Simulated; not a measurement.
PBE against PBE0 for W(O)2(OH)2, multiplicity 3. Each level is taken at its own relaxed geometries (where no basis is named, def2-TZVP with def2 ECPs; DFT functionals carry a dispersion term only where D3 is named).

The structure compared is the lowest at PBE0 among those that both levels reach and that pass the checks made (modes over 15 cm⁻¹, clear bonding, no singlet with degenerate open orbitals and, where defined, T1 under 0.022 for singlets or 0.03 for open shells and <S²> within 0.1 of the pure value). Its geometry at PBE0:

```xyz
7

W      0.1767    -0.0054     0.2611
O      1.2202     0.1493    -1.3488
O      1.0816    -0.7199     1.5027
O     -0.5643    -1.2585    -0.9737
H     -0.0551    -1.5621    -1.7396
O     -0.8742     1.4791     0.7261
H     -0.9847     1.9172     1.5723
```
Charge 0, spin multiplicity 3.

```tsv
quantity	PBE	PBE0	PBE − PBE0
W(O)2(OH)2 (C1) above W(O)2(OH)2 (C1) [another conformation, H–O–W–O torsions 23/43/44/83/137/176° against 0/19/87/131/134/141°] (kcal/mol)	0.2	0.2	-0.1
mean O–H bond (Å)	0.977	0.964	+0.013
shortest O–W bond (Å)	1.716	1.694	+0.022
longest O–W bond (Å)	1.959	1.925	+0.035
highest mode (cm⁻¹)	3746	3913	-167
harmonic zero-point energy (kcal/mol)	18.96	19.70	-0.74
```

Energy differences are electronic, without zero-point terms. The ab initio and DFT runs are unrestricted. Only some starts were tried; other isomers or loose complexes may lie lower. Modes are matched by rank, not by symmetry. So are bonds: the longest O–W bond is to a hydroxyl oxygen at PBE but to a terminal oxygen at PBE0. 

PBE0 is itself an approximate functional, so these are differences between two approximations. Differences are taken before rounding.
Like structures have the same bonds, angles within 12° and torsions within 30°; open shells and d-metal species must also agree within 0.045 Å and 12 % in the top mode, and such a diatomic may not be both longer by over 0.015 Å and stiffer by over 3 % at one level, to screen out the grossest mismatches of electronic state.
Spin–orbit coupling is left out, which matters for heavy atoms. The multiplicity was held at 3; other spin states were not computed. This triplet is an excited state: the ground state of this d⁰ W(VI) molecule is a closed-shell singlet.
Bonds are judged by distance (1.2 times the sum of covalent radii, 1.32 for bridging hydrogen, 1.5 where pieces are held stiffly; atoms across a flat four-ring of two O, N, S or halogen bridges, and doubly bridged s-block atoms, are not joined).
